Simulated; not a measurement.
System: MgCl$_{2}$ (charge 0, triplet). SMILES of the parent species: [Cl][Mg][Cl]
Structure (B3LYP-D3(BJ)/def2-TZVP minimum search):
```
Mg
Cl 1 2.4046
Cl 1 2.4046 2 68.25
```
Charge 0, spin multiplicity 3.

Question: Give the harmonic wavenumbers at B3LYP-D3(BJ)/def2-TZVP (finite differences of forces, unscaled).

Answer: 207, 233, 350 cm⁻¹. Zero-point energy 1.1 kcal/mol.

Question: From these and the geometry, give the ideal-gas thermochemistry at 298.15 K and 1 atm (rigid rotor, harmonic oscillator).

Answer: Point group C2v, rotational symmetry number 2. Rotational constants 7.046, 3.917, 2.518 GHz. S(trans) 39.57, S(rot) 24.56, S(vib) 5.10, S(elec, spin only) 2.18, S 71.4 cal/(mol K). H(298) - H(0) 3.26 kcal/mol; G - E(el) -16.9 kcal/mol.
